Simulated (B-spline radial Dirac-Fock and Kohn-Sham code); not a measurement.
# Core and valence levels of Pa

System: the free protactinium atom, configuration [Rn] 5f2 6d2 7s1 (an excited configuration); nuclear rms radius 5.6995 fm (A = 231).

Model: relaxed Dirac-Fock hole states (ΔSCF) with Breit and QED corrections and a finite nucleus. Program: a B-spline atomic structure program. Correlation energy is missing from these numbers. Energies are counted from the vacuum level. Subshells whose hole state is unreliable or did not converge are left out.

All terms are in eV, carry their sign (relaxation lowers the binding energy) and add up to the binding energy; ⟨r⟩ is the mean radius of the orbital in the initial state.

| subshell | −ε (Koopmans) | relaxation | Gaunt | retardation | self-energy | vacuum polarisation | binding energy | ⟨r⟩ (bohr) |
| --- | --- | --- | --- | --- | --- | --- | --- | --- |
| 1s | 113410.6 | -105.47 | -511.17 | 49.28 | -326.49 | 80.28 | 112597.1 | 0.014 |
| 2s | 21278.8 | -63.95 | -61.63 | 4.75 | -52.93 | 12.52 | 21117.6 | 0.057 |
| 2p1/2 | 20483.3 | -69.69 | -104.21 | 10.07 | -4.31 | 1.39 | 20316.6 | 0.047 |
| 2p3/2 | 16853.7 | -63.83 | -66.43 | 15.71 | -4.80 | -0.38 | 16733.9 | 0.057 |
| 3s | 5433.2 | -36.96 | -12.03 | 0.91 | -12.43 | 2.92 | 5375.6 | 0.149 |
| 3p1/2 | 5072.8 | -38.52 | -20.48 | 1.62 | -1.32 | 0.36 | 5014.5 | 0.141 |
| 3p3/2 | 4230.2 | -35.29 | -12.57 | 3.15 | -1.26 | -0.12 | 4184.1 | 0.159 |
| 3d3/2 | 3660.3 | -38.96 | -9.09 | 0.88 | 0.81 | -0.13 | 3613.8 | 0.137 |
| 3d5/2 | 3489.7 | -37.89 | -6.33 | 0.96 | 0.38 | -0.12 | 3446.7 | 0.143 |
| 4s | 1418.3 | -18.01 | -2.67 | 0.20 | -3.28 | 0.78 | 1395.3 | 0.326 |
| 4p1/2 | 1255.3 | -18.14 | -4.68 | 0.35 | -0.27 | 0.09 | 1232.7 | 0.324 |
| 4p3/2 | 1034.1 | -16.43 | -2.56 | 0.74 | -0.26 | -0.04 | 1015.6 | 0.359 |
| 4d3/2 | 773.0 | -16.67 | -1.40 | 0.11 | 0.25 | -0.04 | 755.2 | 0.357 |
| 4d5/2 | 731.8 | -16.16 | -0.75 | 0.13 | 0.14 | -0.04 | 715.2 | 0.367 |
| 4f5/2 | 387.7 | -16.90 | 0.18 | -0.10 | 0.22 | -0.03 | 371.1 | 0.359 |
| 4f7/2 | 377.3 | -16.63 | 0.47 | -0.10 | 0.18 | -0.03 | 361.2 | 0.364 |
| 5s | 325.5 | -8.22 | -0.52 | 0.03 | -0.78 | 0.19 | 316.2 | 0.687 |
| 5p1/2 | 260.4 | -7.91 | -0.92 | 0.06 | -0.03 | 0.01 | 251.7 | 0.716 |
| 5p3/2 | 209.2 | -7.11 | -0.43 | 0.15 | -0.03 | -0.01 | 201.7 | 0.791 |
| 5d3/2 | 110.5 | -6.35 | -0.11 | 0.00 | 0.07 | -0.01 | 104.1 | 0.893 |
| 5d5/2 | 102.7 | -6.11 | 0.01 | 0.00 | 0.05 | -0.01 | 96.67 | 0.921 |
| 5f | 6.57 | -3.14 | 0.11 | -0.02 | 0.03 | -0.01 | 3.55 | 1.590 |
| 6p1/2 | 34.05 | -2.54 | -0.14 | 0.01 | 0.00 | 0.00 | 31.39 | 1.715 |
| 6p3/2 | 25.13 | -2.03 | -0.05 | 0.02 | 0.00 | 0.00 | 23.06 | 1.947 |
| 6d | 4.19 | -0.57 | 0.00 | 0.00 | 0.01 | 0.00 | 3.63 | 3.569 |
| 7s | 5.31 | -0.25 | -0.01 | 0.00 | -0.02 | 0.00 | 5.04 | 4.519 |

For the deepest level, K (1s), the Breit terms make up -0.410 % of the binding energy, QED -0.219 % and orbital relaxation -0.094 %.

Spin-orbit splittings: 2p 3582.6 eV, 3p 830.4 eV, 3d 167.1 eV, 4p 217.1 eV, 4d 40.03 eV, 4f 9.94 eV, 5p 49.91 eV, 5d 7.42 eV.

Values without a named source are computed, but for edge energies of neutral atoms, which are taken from tables.
